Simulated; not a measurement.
The polonium ion Po2+, 82 electrons, occupied as [Hg] 6p2. All-electron calculation, scalar-relativistic Kohn-Sham, PBE, spin-polarised, spherical densities, finite nucleus; open shells are filled with parallel spins first (spin-orbit coupling, left out, can overturn this in heavy ions); Fermi nuclear charge, rms radius 5.5628 fm. Program: a radial shooting solver on a logarithmic mesh with Libxc functionals.

Normalised radial functions P(r) = r R(r), r in bohr:

```
   r/bohr * 6p up (the largest magnitude, 0.727, reaches the edge; | marks zero)
 0.001712                             *
 0.002701                             *
 0.004228                             *
  0.00667                             |*
  0.01044                             | *
  0.01647                             |  *
  0.02578                             |   *
  0.04068                             |   *
  0.06418                             |*
   0.1005                        *    |
   0.1585                         *   |
   0.2481                             |     *
   0.3914                             |    *
   0.6126                  *          |
   0.9665                      *      |
    1.525                             |                  *
    2.387                             |                          *
    3.766                             |            *
    5.894                             | *
```

6p up: eigenvalue -21.862 eV, 4 radial nodes at r = 0.0671, 0.192, 0.453, 1.10 bohr, <r> = 2.47 bohr, 90 % of the charge inside 3.57 bohr.

The calculation behind this needed 0.29 s (wall time) on one thread (processor not recorded).
